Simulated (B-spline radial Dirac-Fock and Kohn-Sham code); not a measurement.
No⁷³⁺: scattering cross sections and density moments

System: the No⁷³⁺ ion, configuration 1s2 2s2 2p6 3s2 3p6 3d10 4s1.

Level of theory: Dirac-Fock orbitals of the configuration average with a finite nucleus; a radial atomic solver.

* Sum of ⟨r⟩: 2.820 bohr
* Sum of ⟨r²⟩: 0.3974 bohr²
* Sum of ⟨1/r⟩: 765.24 per bohr
* Langevin diamagnetic susceptibility: -0.315 × 10⁻⁶ cm³/mol
* Lamb shielding (α²/3)Σ⟨1/r⟩: 13580 ppm

Coherent scattering is the Thomson cross section weighted by f₀², without anomalous dispersion; incoherent scattering is Klein-Nishina weighted by S. The Lamb formula is the non-relativistic shielding expression. Electron correlation is left out. A dash stands where the photon energy is too low for the impulse approximation behind that column.

```
hν (keV)  coherent (b)  incoherent (b)  incoherent per electron (b)
       1         559.1               –                            –
       5         550.4               –                            –
  8.0478         536.6               –                            –
      10         524.8               –                            –
 17.4793         465.0               –                            –
     200         27.06           8.903                        0.307
     500         5.469           7.593                        0.262
    1000         1.505           5.869                        0.202
```

Incoherent scattering overtakes coherent scattering between 200 and 500 keV.

Values without a named source are computed, but for edge energies of neutral atoms, which are taken from tables.
